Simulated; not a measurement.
Results of a calculation; reference values are marked as such.
All-electron atom: the seaborgium ion Sg+ in [Rn] 5f14 6d3 7s2 (the NIST ground configuration). Level of theory: scalar-relativistic Kohn-Sham, PBE, spin-polarised, spherical densities, finite nucleus; open shells are filled with parallel spins first (spin-orbit coupling, left out, can overturn this in heavy ions); Fermi nuclear charge, rms radius 5.97 fm (estimated from 0.836 A^(1/3) + 0.57 fm); hard spherical wall at 10 bohr (a radial shooting solver on a logarithmic mesh with Libxc functionals).

Normalised radial functions P(r) = r R(r), r in bohr:

r	5f up	6d down
0.0004725	0.0000	0.0000
0.0006507	0.0000	0.0000
0.000889	0.0000	0.0000
0.001224	0.0000	0.0000
0.001673	0.0000	0.0001
0.002303	0.0000	0.0001
0.003147	0.0000	0.0003
0.004333	0.0000	0.0007
0.00592	0.0001	0.0017
0.008153	0.0002	0.0037
0.01114	0.0006	0.0079
0.01534	0.0017	0.0167
0.02095	0.0049	0.0330
0.02886	0.0140	0.0618
0.03942	0.0367	0.1030
0.05429	0.0904	0.1485
0.07417	0.1954	0.1649
0.1021	0.3707	0.1032
0.1395	0.5669	-0.0502
0.1922	0.6488	-0.2075
0.2625	0.4169	-0.1780
0.3615	-0.1892	0.0938
0.4979	-0.8727	0.3328
0.6802	-1.1818	0.2054
0.9367	-1.0130	-0.2377
1.28	-0.6291	-0.6265
1.762	-0.2853	-0.7431
2.407	-0.0961	-0.6132
3.315	-0.0210	-0.3774
4.529	-0.0028	-0.1717
6.238	-0.0002	-0.0505
8.521	0.0000	-0.0078

5f up: eigenvalue -38.951 eV, 1 radial node at r = 0.332 bohr, <r> = 0.864 bohr, 90 % of the charge inside 1.34 bohr. 6d down (empty): eigenvalue -10.779 eV, 3 radial nodes at r = 0.128, 0.329, 0.800 bohr, <r> = 2.18 bohr, 90 % of the charge inside 3.38 bohr.

Cost: the calculation behind this took 0.47 s of wall time on one thread (processor not recorded).
